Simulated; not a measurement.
Fr13+, 74 electrons, occupied as [Xe] 4f14 5d6. Calculated with a radial shooting solver on a logarithmic mesh with Libxc functionals: Dirac Kohn-Sham, LDA (Slater exchange, Perdew-Wang correlation), spin-unpolarised, spherical densities, point nucleus; open shells are shared between the two j in proportion to 2j + 1.

Normalised radial functions P(r) = r R(r) (large component), r in bohr:

| r | 4f5/2 | 5p1/2 | 5p3/2 |
|---|---|---|---|
| 0.001717 | 0.0000 | 0.0316 | 0.0066 |
| 0.002254 | 0.0000 | 0.0418 | 0.0107 |
| 0.002958 | 0.0000 | 0.0558 | 0.0174 |
| 0.003883 | 0.0000 | 0.0751 | 0.0280 |
| 0.005056 | 0.0000 | 0.1005 | 0.0437 |
| 0.006637 | 0.0001 | 0.1357 | 0.0682 |
| 0.008711 | 0.0002 | 0.1815 | 0.1039 |
| 0.01143 | 0.0005 | 0.2381 | 0.1534 |
| 0.01501 | 0.0013 | 0.3017 | 0.2171 |
| 0.0197 | 0.0033 | 0.3610 | 0.2894 |
| 0.02586 | 0.0082 | 0.3933 | 0.3540 |
| 0.03394 | 0.0199 | 0.3632 | 0.3790 |
| 0.04455 | 0.0466 | 0.2315 | 0.3193 |
| 0.05848 | 0.1036 | -0.0167 | 0.1358 |
| 0.07676 | 0.2158 | -0.3263 | -0.1584 |
| 0.1007 | 0.4142 | -0.5380 | -0.4457 |
| 0.1322 | 0.7189 | -0.4413 | -0.5096 |
| 0.1736 | 1.1053 | 0.0366 | -0.1825 |
| 0.2278 | 1.4714 | 0.6183 | 0.4048 |
| 0.2991 | 1.6569 | 0.7594 | 0.7604 |
| 0.3894 | 1.5526 | 0.1888 | 0.4502 |
| 0.5111 | 1.1804 | -0.7669 | -0.4249 |
| 0.6709 | 0.7038 | -1.3507 | -1.1848 |
| 0.8806 | 0.3126 | -1.1967 | -1.2668 |
| 1.156 | 0.0959 | -0.6404 | -0.7927 |
| 1.517 | 0.0182 | -0.2017 | -0.2936 |
| 1.991 | 0.0018 | -0.0335 | -0.0587 |
| 2.614 | 0.0001 | -0.0025 | -0.0054 |

4f5/2: eigenvalue -470.85 eV, 0 radial nodes, <r> = 0.392 bohr, 90 % of the charge inside 0.612 bohr. 5p1/2: eigenvalue -383.17 eV, 3 radial nodes at r = 0.0576, 0.171, 0.412 bohr, <r> = 0.766 bohr, 90 % of the charge inside 1.09 bohr. 5p3/2: eigenvalue -343.96 eV, 3 radial nodes at r = 0.0669, 0.190, 0.453 bohr, <r> = 0.836 bohr, 90 % of the charge inside 1.18 bohr.

Time and hardware: the calculation behind this needed 0.22 s of wall time on one thread (processor not recorded).
